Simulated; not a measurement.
# Counterpoise correction, worked out

The pair of CO2 (SMILES O=C=O, atoms 1–3) and AsH3 (SMILES [AsH3], atoms 4–7), both closed shells, in one local arrangement (a lower one may exist), relaxed at PBE0-D4/def2-TZVP:

O1  (0.948, -0.620, -2.387)
C2  (-0.046, -0.030, -2.422)
O3  (-1.040, 0.559, -2.472)
As4  (-0.022, 0.047, 1.193)
H5  (1.181, 0.588, 1.948)
H6  (-1.002, 0.706, 2.150)
H7  (-0.019, -1.249, 1.988)
(Å)

Basis: def2-TZVPPD; cores frozen in the correlated methods. Filled d shells of the heavier atoms are correlated. The def2 sets are not built for correlating such inner shells, so the correlated values are less sure here.

CCSD(T) total energies in eV:

| system | geometry | basis functions | energy |
| --- | --- | --- | --- |
| pair | pair | all | -65976.39776 |
| CO2 | as in the pair | all (partner as ghosts) | -5124.92013 |
| AsH3 | as in the pair | all (partner as ghosts) | -60851.43122 |
| CO2 | as in the pair | its own | -5124.91522 |
| AsH3 | as in the pair | its own | -60851.41511 |
| CO2 | free (PBE0-D4 minimum) | its own | -5124.91570 |
| AsH3 | free (PBE0-D4 minimum) | its own | -60851.41430 |

(1) Work out the interaction energy with and without the counterpoise correction, the superposition error, and the binding energy from the relaxed fragments.

T1 diagnostic: at most 0.019.

Answers

(1) Without correction: -65976.39776 − (-5124.91522) − (-60851.41511) = -0.06743 eV.
With correction (each fragment in the whole basis): -65976.39776 − (-5124.92013) − (-60851.43122) = -0.04641 eV = -1.07 kcal/mol.
The superposition error is the difference, 0.02102 eV, 31 % of the uncorrected value: each fragment borrows its partner's functions.
Deformation from the free shapes: 0.00048 eV for CO2 and -0.00081 eV for AsH3 (a small negative value is possible, since the free shapes are minima of another method).
Binding energy from relaxed fragments: -0.04641 + 0.00048 + (-0.00081) = -0.04674 eV = -1.08 kcal/mol (electronic, without zero-point energy; negative means bound). For comparison, the corrected interaction energy by CCSD(T) at an estimated basis limit (MP2 extrapolated from triple and quadruple zeta, plus CCSD(T) − MP2 in triple zeta) is -0.057 eV; triple zeta with the correction binds less.

For scale, one of the runs: CCSD(T)/def2-TZVPPD, 222 basis functions, launched by `dft run in.yaml --threads 4 --pin off --events-out ev --progress --plain --max-ram 9574MiB`. The run took 120 s on 4 CPU threads of an Arm Neoverse V2 (shared host), with 3.6 GiB of host memory at its peak.
